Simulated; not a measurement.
The gradient vanishes at this geometry of [CH3O2]+.

```xyz
6

O      1.0771    -0.0693    -0.4043
C     -0.1600     0.2488    -0.4209
O     -1.0536     0.0328     0.4662
H      1.4135    -0.5483     0.3915
H     -0.5013     0.7794    -1.3183
H     -0.7757    -0.4433     1.2860
```
Charge +1, spin multiplicity 1.

Q: Is this stationary point a minimum or a saddle point for PBE/def2-TZVP, restricted? Give the evidence from the Hessian.

A: Minimum. Harmonic wavenumbers (cm⁻¹): 600, 618, 727, 1057, 1074, 1138, 1362, 1405, 1620, 3120, 3517, 3534. Another start of this set ends 4.51 kcal/mol lower at this level (same bonds; that end against this one: sorted bond angles differing by up to 8°; H–O–C–O torsions 0/180° against 0°; Cs).
